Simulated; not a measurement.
Results of a calculation; reference values are marked as such.
All-electron atom: the astatine ion At4+ in [Xe] 4f14 5d9.75 6s2 6p1 7p0.25 (fractional occupations, a model configuration).

Level of theory: scalar-relativistic Kohn-Sham, exchange-only B88, spin-polarised, spherical densities, finite nucleus; open shells are filled with parallel spins first (spin-orbit coupling, left out, can overturn this in heavy ions); Fermi nuclear charge, rms radius 5.5391 fm (a radial shooting solver on a logarithmic mesh with Libxc functionals).

Energy parts (Ry):
| part | energy |
|---|---|
| total | -45705.1301 |
| kinetic | 52189.9534 |
| electron-nucleus | -114240.5546 |
| Hartree | 17157.7758 |
| exchange | -812.3047 |

Orbitals (lengths in bohr, moments of r in powers of bohr):
| orbital | occ. | eigenvalue (Ry) | <1/r> | <r^4> |
|---|---|---|---|---|
| 1s up | 1 | -7049.297 | 107.2 | 2.954e-07 |
| 1s down | 1 | -7049.295 | 107.2 | 2.954e-07 |
| 2s up | 1 | -1280.789 | 25.21 | 0.00004197 |
| 2s down | 1 | -1280.786 | 25.21 | 0.00004197 |
| 2p up | 3 | -1090.321 | 21.86 | 0.00003568 |
| 2p down | 3 | -1090.318 | 21.86 | 0.00003568 |
| 3s up | 1 | -314.9535 | 9.337 | 0.001496 |
| 3s down | 1 | -314.9512 | 9.337 | 0.001496 |
| 3p up | 3 | -260.8886 | 8.373 | 0.001698 |
| 3p down | 3 | -260.8859 | 8.373 | 0.001698 |
| 3d up | 5 | -208.1310 | 7.834 | 0.001304 |
| 3d down | 5 | -208.1278 | 7.834 | 0.001304 |
| 4s up | 1 | -76.63680 | 4.040 | 0.03185 |
| 4s down | 1 | -76.63203 | 4.040 | 0.03185 |
| 4p up | 3 | -58.92149 | 3.613 | 0.04309 |
| 4p down | 3 | -58.91669 | 3.613 | 0.04308 |
| 4d up | 5 | -39.15923 | 3.255 | 0.05653 |
| 4d down | 5 | -39.15374 | 3.256 | 0.05651 |
| 4f up | 7 | -17.53744 | 2.884 | 0.08068 |
| 4f down | 7 | -17.53111 | 2.884 | 0.08058 |
| 5s up | 1 | -16.91798 | 1.744 | 0.6848 |
| 5s down | 1 | -16.89729 | 1.745 | 0.6837 |
| 5p up | 3 | -11.79263 | 1.503 | 1.170 |
| 5p down | 3 | -11.76902 | 1.504 | 1.164 |
| 5d up | 5 | -6.07842 | 1.184 | 3.076 |
| 5d down | 4.75 | -6.04386 | 1.188 | 3.012 |
| 6s up | 1 | -4.34252 | 0.7163 | 18.65 |
| 6s down | 1 | -4.25181 | 0.7220 | 18.29 |
| 6p up | 1 | -3.17377 | 0.5900 | 38.70 |
| 6p down | 0 | -3.06708 | 0.5930 | 38.46 |
| 6d up | 0 | -1.93692 | 0.4299 | 137.8 |
| 6d down | 0 | -1.82969 | 0.4271 | 141.1 |
| 7s up | 0 | -1.86069 | 0.3524 | 299.8 |
| 7p up | 0.25 | -1.49129 | 0.3002 | 570.8 |

The highest occupied level is 7p up at -20.290 eV. The configuration is held as typed, so some empty levels lie below it. The electron density at the nucleus is 3.809e+06 e/bohr^3 (large components only). The spin density at the nucleus is -15.13 e/bohr^3 (1s -0.79, 2s -0.20, 3s 0.27, 4s 0.54, 5s -2.16, 6s -12.80). Spin moment in Bohr magnetons: 1.5.

The run behind this took 0.34 s of wall time on one thread (processor not recorded).
